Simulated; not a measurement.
Reactions of H₆Sn₂, SMILES `[SnH3][SnH3]`.

Gas-phase electronic energies from the program, PBE0-D4/def2-TZVP geometries. CCSD(T)/CBS adds triple-zeta CCSD(T) − MP2 to the extrapolated MP2 energy (def2 sets, frozen cores). This one scheme is used for every species. Functionals use def2-TZVPP. B3LYP here is the variant with VWN-RPA as its local correlation; programs differ in this. Open shells (•) are unrestricted, without spin–orbit coupling. def2 core potentials past Kr. For Br, Sn outer-core shells are correlated without core-valence functions, which leaves a few kJ/mol of doubt a bond. Scalar relativity is left out up to krypton. Each species was taken in one conformer, which may not be the lowest.

| reaction | B3LYP-D4 (eV) | PBE0-D4 (eV) | MP2/CBS(def2) (eV) | CCSD(T)/CBS(def2) (eV) |
| --- | --- | --- | --- | --- |
| `[SnH3][SnH3]` + silanol → `[SiH3][O][SnH3]` + `[SnH4]` | 0.34 | 0.45 | 0.44 | 0.38 |
| `[SnH3][SnH3]` + `CCN` → `CC[NH][SnH3]` + `[SnH4]` | 0.83 | 0.90 | 0.87 | 0.84 |
| `[SnH3][SnH3]` + HBr → `[Br][SnH3]` + `[SnH4]` | -0.39 | -0.36 | -0.32 | -0.35 |
| `[SnH3][SnH3]` + `CN[SiH2]CCl` → `ClC[SiH2][SnH3]` + `C[NH][SnH3]` | 1.14 | 1.11 | 1.14 | 1.10 |
| `[SnH3][SnH3]` + CH₃SH → `C[S][SnH3]` + `[SnH4]` | 0.13 | 0.15 | 0.18 | 0.16 |
| `[SnH3][SnH3]` + `N[SiH2]S[SiH3]` → `[SiH3][S][SnH3]` + `N[SiH2][SnH3]` | 0.55 | 0.56 | 0.60 | 0.55 |
| `[SnH3][SnH3]` + `CO[SiH](N)F` → `N[SiH](F)[O][SnH3]` + `[CH3][SnH3]` | -0.46 | -0.40 | -0.63 | -0.59 |
| `[SnH3][SnH3]` → 2 `[SnH3]`• | 2.57 | 2.65 | 3.02 | 2.90 |
| `[SnH3][SnH3]` + `OCS` → `SC[O][SnH3]` + `[SnH4]` | 0.30 | 0.41 | 0.39 | 0.36 |
| `[SnH3][SnH3]` + H₂S → `[SH][SnH3]` + `[SnH4]` | 0.10 | 0.11 | 0.17 | 0.14 |

Largest T1 diagnostic: 0.015, for `[SnH3]`•.

Wall times of runs on species here (2 to 13 atoms): PBE0-D4/def2-TZVPP single point (24 runs), 0.25 to 6 s each; PBE0-D4/def2-TZVP vibrational analysis (20 runs), 2.9 s to 4.1 min each. They ran on 2 to 4 threads of various AMD EPYC, Arm Neoverse and Intel Xeon processors (where recorded). Some hosts were shared with other jobs. The program was a development build.
